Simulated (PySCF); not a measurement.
Core binding energy against partial charge

Species: C₅H₁₀GeSi.
Structure used (PBE0-D3(BJ)/def2-SVP), in Å, numbered top down from 1:
```xyz
17
C5H10GeSi angstrom
C     -1.790    2.988    0.424
C     -1.160    1.984    0.161
C     -0.412    0.774   -0.085
Ge    -1.607   -0.799    0.054
Si     1.069    0.671    1.109
C      2.072   -0.871    0.781
C      3.319   -0.843    0.296
H     -2.347    3.880    0.642
H     -0.005    0.769   -1.112
H     -2.064   -0.951    1.514
H     -0.835   -2.060   -0.379
H     -2.822   -0.588   -0.862
H      1.944    1.865    0.905
H      0.527    0.669    2.501
H      1.625   -1.853    0.987
H      3.891   -1.758    0.103
H      3.831    0.101    0.070
```

Binding energies: delta-SCF UKS SCAN, pcX-2 on the ionised atom, pcseg-1 elsewhere, spin-free X2C (PySCF). Charges: PBE0/pcSseg-1 ground-state density, for the ionised atom.

| atom | environment | C 1s (eV) | Mulliken (e) | IAO (e) | Hirshfeld (e) | ESP (e) |
| --- | --- | --- | --- | --- | --- | --- |
| C1 | terminal alkyne carbon | 289.66 | -0.396 | -0.271 | -0.133 | -0.409 |
| C6 | alkene CH carbon | 290.17 | -0.498 | -0.431 | -0.141 | -0.289 |
| C7 | terminal =CH2 carbon | 290.49 | -0.169 | -0.262 | -0.075 | -0.312 |
| C2 | alkyne carbon | 290.50 | +0.323 | -0.033 | -0.052 | -0.051 |
| C3 | sp3 carbon bound to silicon | 290.53 | -0.826 | -0.622 | -0.174 | -0.186 |

Q: How well does each charge scheme correlate with the binding energies over these sites?

A: ESP: r = 0.74, slope 2.0 eV per e; Hirshfeld: r = 0.29, slope 2.2 eV per e; Mulliken: r = 0.18, slope 0.2 eV per e; IAO: r = -0.05, slope -0.1 eV per e. ESP charges have the highest r, on only 5 points.

Q: The point-charge model writes a binding energy as kq + V + constant, with V the potential of the other atoms' charges at the site. What does it give with the Hirshfeld charges?

A: V = Σ 14.40 eV Å × q/r over all other atoms: +0.90 eV at C1, +1.75 eV at C6, +0.78 eV at C7, -0.86 eV at C2, +2.33 eV at C3. Fitting binding energy − V to q gives k = 24.3 eV per e and leaves an rms residual of 0.39 eV, against 0.32 eV for the fit on q alone. The model has no term for differences in relaxation between sites.

Spin contamination (⟨S²⟩ against 0.75 for a pure doublet) is marked for C 1s of C2 (0.87), which makes this value less certain. The structure is a single PBE0-D3(BJ)/def2-SVP conformer in the gas phase; no vibrational or solvent corrections.

Of two timed runs behind this (inputs of 17 atoms), the shorter took 79 s of wall time and the longer 2.8 min, on one thread of Arm Neoverse N1. Of these: PBE0/pcSseg-1 NMR shielding, 79 s. The hosts were shared, so the times are rough.
